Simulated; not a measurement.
Initial-state core-level shifts of the bohrium ion Bh+ when its valence configuration changes from [Rn] 5f14 6d4 7s2. All-electron calculation, Dirac Kohn-Sham, PBE, spin-unpolarised, spherical densities, finite nucleus; open shells are shared between the two j in proportion to 2j + 1; Fermi nuclear charge, rms radius 5.97 fm (estimated from 0.836 A^(1/3) + 0.57 fm). Program: a radial shooting solver on a logarithmic mesh with Libxc functionals. Shifts are changes of the shell-averaged eigenvalues in eV (positive: less bound); the change of the density at the nucleus, which sets a Mossbauer isomer shift, is in e/bohr^3, on a base of 2.244e+07.

[
 {"valence": "5f14 6d3 7s2 7p1", "3p": "-3.731", "5p": "-3.712", "6s": "-3.687", "6p": "-3.454", "density at nucleus": "+256"},
 {"valence": "5f14 6d4 7s1.5 7p0.5", "3p": "-0.942", "5p": "-0.942", "6s": "-0.936", "6p": "-0.919", "density at nucleus": "-433"},
 {"valence": "5f13 6d4 7s1.5 7p1.5", "3p": "-13.104", "5p": "-12.209", "6s": "-8.977", "6p": "-7.464", "density at nucleus": "+410"},
 {"valence": "5f13 6d5 7s2", "3p": "-8.327", "5p": "-7.463", "6s": "-4.290", "6p": "-3.034", "density at nucleus": "+638"},
 {"valence": "5f14 6d4 7p2", "3p": "-3.647", "5p": "-3.646", "6s": "-3.620", "6p": "-3.543", "density at nucleus": "-1846"},
 {"valence": "5f13 6d6 7s1", "3p": "-6.490", "5p": "-5.644", "6s": "-2.486", "6p": "-1.409", "density at nucleus": "-470"},
 {"valence": "5f12 6d4 7s1.5 7p2.5", "3p": "-25.791", "5p": "-23.811", "6s": "-17.109", "6p": "-14.060", "density at nucleus": "+1316"},
 {"valence": "5f13 6d4 7s2 7p1", "3p": "-12.188", "5p": "-11.294", "6s": "-8.073", "6p": "-6.582", "density at nucleus": "+910"},
 {"valence": "5f12 6d4.5 7s1 7p2.5", "3p": "-24.669", "5p": "-22.720", "6s": "-16.060", "6p": "-13.135", "density at nucleus": "+615"}
]

Timing: 10 timed runs behind this needed 0.22 to 0.24 s of wall time each (median 0.23 s), on one thread (processor not recorded).
